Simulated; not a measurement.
Species: Rn IV. Configuration: [Hg] 6p3 (the NIST ground configuration). Method: Dirac Kohn-Sham, BP86, spin-unpolarised, spherical densities, finite nucleus; open shells fill j = l - 1/2 first; Fermi nuclear charge, rms radius 5.6915 fm; computed with a radial shooting solver on a logarithmic mesh with Libxc functionals.

Normalised radial functions P(r) = r R(r) (large component), r in bohr:

r            5d3/2    5d5/2
0.000687    0.0000   0.0000
0.0009385   0.0000   0.0000
0.001282    0.0001   0.0000
0.001766    0.0001   0.0000
0.002412    0.0003   0.0001
0.003322    0.0006   0.0003
0.004538    0.0013   0.0007
0.0062      0.0028   0.0017
0.008538    0.0060   0.0040
0.01166     0.0127   0.0092
0.01594     0.0263   0.0204
0.02195     0.0538   0.0441
0.02998     0.1030   0.0882
0.04096     0.1827   0.1626
0.0564      0.2930   0.2702
0.07706     0.3911   0.3737
0.1061      0.3893   0.3904
0.145       0.1800   0.2080
0.1981     -0.2251  -0.1802
0.2727     -0.5705  -0.5438
0.3726     -0.4519  -0.4765
0.5091      0.1788   0.1108
0.701       0.8911   0.8295
0.9577      1.1162   1.1021
1.308       0.8287   0.8555
1.802       0.3884   0.4210
2.462       0.1149   0.1319
3.39        0.0176   0.0218
4.631       0.0012   0.0017
6.327       0.0000   0.0000
8.713       0.0000   0.0000
11.9        0.0000   0.0000

5d3/2: eigenvalue -79.056 eV, 2 radial nodes at r = 0.168, 0.473 bohr, <r> = 1.05 bohr, 90 % of the charge inside 1.55 bohr. 5d5/2: eigenvalue -74.598 eV, 2 radial nodes at r = 0.174, 0.486 bohr, <r> = 1.09 bohr, 90 % of the charge inside 1.60 bohr.

The run behind this took 0.23 s on one thread (processor not recorded).
